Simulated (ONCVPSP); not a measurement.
# uranium (U): ONCV pseudisation with PBEsol, fully relativistic reference atom.

```
Element                 : uranium (U)
Generator               : ONCVPSP 4.0.1
Type                    : optimised norm-conserving Vanderbilt (ONCV)
Functional              : PBEsol
Relativity              : fully relativistic
Frozen core             : [Xe] 4f14 5d10
Valence charge          : 14
Reference configuration : 5f3 6s2 6p6 (charge +3)
Partial waves           : 6s: rc 1.95 bohr, ncon 4, nbas 7, qcut 5.3 1/bohr, 3 projectors, debl 1.7 Ha; 6p: rc 2.10 bohr, ncon 3, nbas 7, qcut 4 1/bohr, 1 projector; d scattering state at 0.03 Ha: rc 1.95 bohr, ncon 5, nbas 8, qcut 4.6 1/bohr, 1 projector; 5f: rc 1.45 bohr, ncon 5, nbas 9, qcut 9.6 1/bohr, 2 projectors, debl 2.2 Ha
Local potential         : polynomial inside 1.15 bohr (lpopt 4, dvloc0 6 Ha)
Core correction         : polynomial model core, fcfact 0.5
```

Open shells are filled in proportion to 2j + 1.

In the s channel the program set the typed energies aside and used -2.581, 0.250, 1.950 Ha. In the d channel the program set the typed energies aside and used 0.050 Ha (j = l + 1/2; the other j can differ).

All-electron outer shells of the reference configuration (PBEsol, scalar-relativistic, ld1.x):

```csv
shell,level (eV),outermost node (bohr),outermost maximum (bohr)
6p,-45.55,0.89,1.61
5f,-25.75,0.44,1.05
```

(1) Estimate the cutoffs (Ha) at which the residual kinetic energy of the hardest occupied pseudo-wave falls to 1 and 0.1 mHa per electron.

(2) Does the potential have ghost states?

(3) Which valence shell sets the plane-wave cutoff?

## Answers

(1) 45 Ha and 132 Ha.

(2) No bound ghost flagged; GHOST(+) flagged for s at 74.2 eV, s at 74.4 eV.

(3) 5f: 45 Ha for 1 mHa per electron, against 12 Ha for 6s.

Its largest configuration-test error is +167 meV (5f3 6s2 6p6 6d1). 1 of 4 tests not solved or not reliable.

Cost: the ONCVPSP run behind this took 9.8 s (wall time) on one thread (processor not recorded).
